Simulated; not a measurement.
Results of a calculation; reference values are marked as such.
All-electron atom: Lv21+ in [Hg] 5f(5/2: 5, 7/2: 8) 6p(1/2: 2, 3/2: 0) (not the ground configuration).

Level of theory: Dirac Kohn-Sham, BLYP, spin-unpolarised, spherical densities, finite nucleus; Fermi nuclear charge, rms radius 6.12 fm (estimated from 0.836 A^(1/3) + 0.57 fm) (a radial shooting solver on a logarithmic mesh with Libxc functionals).

Energy parts (hartree):
total: -52093.3070
kinetic: 77769.2352
electron-nucleus: -145849.9081
Hartree: 16728.9737
exchange-correlation: -741.6077

Orbitals (lengths in bohr, moments of r in powers of bohr; r(90%) holds 90 % of the orbital's charge):
[
 {"orbital": "1s1/2", "occ.": "2", "eigenvalue (hartree)": "-7770.255", "r(90%)": "0.0176", "<r>": "0.009154", "<r^4>": "4.949e-08"},
 {"orbital": "2s1/2", "occ.": "2", "eigenvalue (hartree)": "-1620.487", "r(90%)": "0.0610", "<r>": "0.03748", "<r^4>": "5.757e-06"},
 {"orbital": "2p1/2", "occ.": "2", "eigenvalue (hartree)": "-1586.514", "r(90%)": "0.0509", "<r>": "0.02864", "<r^4>": "2.894e-06"},
 {"orbital": "2p3/2", "occ.": "4", "eigenvalue (hartree)": "-1096.922", "r(90%)": "0.0699", "<r>": "0.04280", "<r^4>": "9.974e-06"},
 {"orbital": "3s1/2", "occ.": "2", "eigenvalue (hartree)": "-449.7548", "r(90%)": "0.149", "<r>": "0.1000", "<r^4>": "0.0002099"},
 {"orbital": "3p1/2", "occ.": "2", "eigenvalue (hartree)": "-431.6849", "r(90%)": "0.141", "<r>": "0.09190", "<r^4>": "0.0001659"},
 {"orbital": "3p3/2", "occ.": "4", "eigenvalue (hartree)": "-312.5187", "r(90%)": "0.176", "<r>": "0.1171", "<r^4>": "0.0004032"},
 {"orbital": "3d3/2", "occ.": "4", "eigenvalue (hartree)": "-282.8098", "r(90%)": "0.155", "<r>": "0.09960", "<r^4>": "0.0002403"},
 {"orbital": "3d5/2", "occ.": "6", "eigenvalue (hartree)": "-263.4419", "r(90%)": "0.164", "<r>": "0.1063", "<r^4>": "0.0002982"},
 {"orbital": "4s1/2", "occ.": "2", "eigenvalue (hartree)": "-142.2106", "r(90%)": "0.308", "<r>": "0.2146", "<r^4>": "0.003918"},
 {"orbital": "4p1/2", "occ.": "2", "eigenvalue (hartree)": "-133.0190", "r(90%)": "0.305", "<r>": "0.2095", "<r^4>": "0.003708"},
 {"orbital": "4p3/2", "occ.": "4", "eigenvalue (hartree)": "-98.60848", "r(90%)": "0.367", "<r>": "0.2550", "<r^4>": "0.007888"},
 {"orbital": "4d3/2", "occ.": "4", "eigenvalue (hartree)": "-84.03134", "r(90%)": "0.363", "<r>": "0.2458", "<r^4>": "0.007351"},
 {"orbital": "4d5/2", "occ.": "6", "eigenvalue (hartree)": "-78.70277", "r(90%)": "0.379", "<r>": "0.2575", "<r^4>": "0.008747"},
 {"orbital": "4f5/2", "occ.": "6", "eigenvalue (hartree)": "-59.63312", "r(90%)": "0.359", "<r>": "0.2363", "<r^4>": "0.006914"},
 {"orbital": "4f7/2", "occ.": "8", "eigenvalue (hartree)": "-58.04412", "r(90%)": "0.366", "<r>": "0.2417", "<r^4>": "0.007491"},
 {"orbital": "5s1/2", "occ.": "2", "eigenvalue (hartree)": "-49.69551", "r(90%)": "0.592", "<r>": "0.4207", "<r^4>": "0.05434"},
 {"orbital": "5p1/2", "occ.": "2", "eigenvalue (hartree)": "-45.44377", "r(90%)": "0.602", "<r>": "0.4250", "<r^4>": "0.05787"},
 {"orbital": "5p3/2", "occ.": "4", "eigenvalue (hartree)": "-35.18748", "r(90%)": "0.720", "<r>": "0.5098", "<r^4>": "0.1183"},
 {"orbital": "5d3/2", "occ.": "4", "eigenvalue (hartree)": "-28.88324", "r(90%)": "0.762", "<r>": "0.5315", "<r^4>": "0.1460"},
 {"orbital": "5d5/2", "occ.": "6", "eigenvalue (hartree)": "-27.44188", "r(90%)": "0.793", "<r>": "0.5545", "<r^4>": "0.1721"},
 {"orbital": "5f5/2", "occ.": "5", "eigenvalue (hartree)": "-19.81775", "r(90%)": "0.888", "<r>": "0.6038", "<r^4>": "0.2636"},
 {"orbital": "5f7/2", "occ.": "8", "eigenvalue (hartree)": "-19.47037", "r(90%)": "0.904", "<r>": "0.6153", "<r^4>": "0.2830"},
 {"orbital": "6s1/2", "occ.": "2", "eigenvalue (hartree)": "-21.44791", "r(90%)": "1.11", "<r>": "0.7981", "<r^4>": "0.6701"},
 {"orbital": "6p1/2", "occ.": "2", "eigenvalue (hartree)": "-19.68746", "r(90%)": "1.15", "<r>": "0.8268", "<r^4>": "0.7799"},
 {"orbital": "6p3/2", "occ.": "0", "eigenvalue (hartree)": "-16.67881", "r(90%)": "1.34", "<r>": "0.9679", "<r^4>": "1.444"}
]

The highest occupied level is 5f7/2 at -529.82 eV. Summed over all electrons, <r^2> = 16.21 bohr^2, which gives a Langevin (diamagnetic) susceptibility term of -12.8 x 10^-6 cm^3/mol.

Timing: the run behind this needed 0.16 s of wall time on one thread (processor not recorded).
